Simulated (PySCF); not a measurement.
C₄H₈GaN (SMILES C=[CH][Ga]([NH2])[CH]=C), singlet, geometry from GFN2-xTB (such geometries of metal compounds can be far from the true shape).

Here is a job for PySCF.
```python
from pyscf import gto, scf

mol = gto.M(
    atom='''
Ga    0.05064075    0.15201932    0.39578365
C     0.15391080    1.52537743   -1.07917134
C    -0.22580187    1.30386728   -2.33140123
H     0.52267604    2.51788561   -0.81489065
H    -0.17993606    2.06503743   -3.10157001
H    -0.60750459    0.34341346   -2.65049453
C    -0.25803561   -1.83795147    0.26538208
C    -0.18303277   -2.53115491   -0.86385293
H    -0.47450399   -2.37327710    1.19138018
H    -0.33266097   -3.60381112   -0.90464088
H     0.03666473   -2.05702730   -1.81091421
N     0.26694736    0.80135381    2.08633171
H     0.40497958    1.77355869    2.33487869
H     0.26954718    0.25131460    2.93689678
''',
    basis='def2-svpd',
    verbose=4,
    max_memory=1800,
)

mf = scf.RHF(mol)
mf = mf.density_fit(auxbasis='def2-universal-jkfit')
mf.kernel()
```

### Question
Predict the HOMO-LUMO gap from PySCF with DF-HF/def2-SVPD.

### Answer
11.79 eV

### Question
Estimate the Mulliken (on the basis functions themselves) charges in atom order that DF-HF/def2-SVPD returns for this input.

### Answer
Ga1 0.40, C2 -0.43, C3 0.29, H4 0.05, H5 -0.06, H6 -0.02, C7 -0.43, C8 0.29, H9 0.05, H10 -0.06, H11 -0.02, N12 0.30, H13 -0.17, H14 -0.17

The positive N and terminal CH₂ carbons (C3, C8) and the negative H atoms on them are an artefact of Mulliken's partition with diffuse basis functions, not the real polarity: nitrogen draws electrons from both Ga and H, and these carbons draw them from their H atoms.
